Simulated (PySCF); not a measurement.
Distorted geometries of [Pb(CCH)3]+

[Pb(CCH)3]+ (singlet). PySCF 2.14.0, RKS TPSS, Pb def2-SVP with ECP60, C def2-SVP, H def2-SVP; non-relativistic Hamiltonian with scalar-relativistic core potentials where named; density fitting; no spin-orbit coupling. Relaxed geometry:

```xyz
10

Pb    0.7230    0.0000    0.0000
C    -0.3159    0.0000    1.8191
C    -0.9002    0.0000    2.8946
H    -1.4190    0.0000    3.8441
C    -0.3159    0.0000   -1.8191
C    -0.9002    0.0000   -2.8946
H    -1.4190    0.0000   -3.8441
C     2.8183    0.0000    0.0000
C     4.0424    0.0000    0.0000
H     5.1243    0.0000    0.0000
```

Problem. Order these distorted geometries by energy above the relaxed one, lowest first.
A.
```xyz
10

Pb    0.8186   -0.0380    0.0267
C    -0.2101    0.1313    1.7825
C    -0.9327    0.0303    2.9580
H    -1.6987   -0.0646    3.6775
C    -0.2989    0.0115   -1.9075
C    -0.8225   -0.0326   -2.7732
H    -1.5015   -0.0444   -3.6580
C     2.8903    0.0636   -0.0838
C     4.1137   -0.0017    0.0093
H     5.0797   -0.0554   -0.0315
```
B.
```xyz
10

Pb    0.7209   -0.0444   -0.0582
C    -0.3409    0.0270    1.8519
C    -0.9001    0.0936    3.0326
H    -1.2201   -0.0349    3.9594
C    -0.3299   -0.1683   -1.7988
C    -0.9907   -0.0649   -3.0464
H    -1.5992    0.0805   -3.8255
C     3.0429    0.1004   -0.1101
C     4.0619    0.0850    0.0133
H     4.9931   -0.0739   -0.0181
```
C.
```xyz
10

Pb    0.5285    0.1160    0.0394
C    -0.3517   -0.1618    1.6951
C    -0.8332   -0.1328    2.8600
H    -1.3863    0.0030    3.8263
C    -0.2631    0.2673   -1.7983
C    -0.7134    0.0045   -2.8646
H    -1.4985   -0.2403   -3.9849
C     2.8690    0.0434    0.2415
C     3.8429    0.0417   -0.0202
H     5.2437    0.0591    0.0058
```

Solution. A (4.90 eV), B (5.78 eV), C (7.11 eV).

Problem. Which forces (eV/Å) act in the one that lies 7.11 eV up?

Solution. 
```
Pb    5.53   0.32  -2.51
C    -3.65  -0.61   7.31
C     0.29   0.40  -1.81
H     0.75  -0.38  -0.97
C     1.31   0.93   2.56
C    -5.07  -1.77  -8.14
H     3.15   0.92   4.08
C   -42.26   0.27   9.19
C    45.33   0.02  -9.23
H    -5.38  -0.10  -0.49
```
Forces carry noise of the integration grid, about 0.01 to 0.03 eV/Å.

No frequency check is given that shows the relaxed geometry to be a minimum.

Cost: 4 timed runs behind this (inputs of 10 atoms) took 9.6 s to 2.8 min of wall time each, on 2 threads of Arm Neoverse V1. The hosts were shared with other jobs, which can slow a run.
